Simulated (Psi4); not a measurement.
The Psi4 input:
```
memory 2 GB

molecule mol {
1 2
  C     1.161192    0.510453   -0.283191
  C     0.103243   -0.510993   -0.054067
  C    -1.255636   -0.043013    0.332650
  H     2.031563    0.087720   -0.783130
  H     0.781756    1.388046   -0.816813
  H     1.534082    0.937173    0.661362
  H     0.483380   -1.270563    0.665516
  H     0.015119   -1.196717   -0.926573
  H    -1.875767   -0.858821    0.701542
  H    -1.221049    0.786200    1.046865
  H    -1.801881    0.388279   -0.521119
}

set basis 6-31g*
set reference uhf
set puream true

energy('ccsd')
print_variables()
```

Problem. What does this run give for the SCF-reference <S^2>, total energy, MP2 correlation energy?

Solution. 
The SCF-reference <S^2> is 0.763 and the total energy is -118.290992 Ha. The MP2 correlation energy is -0.3957 Eh.

These values belong to the state on which the SCF converged, which isn't shown to be the lowest.

Problem. Roughly what does it cost on one core?

Solution. roughly 26 core-seconds.
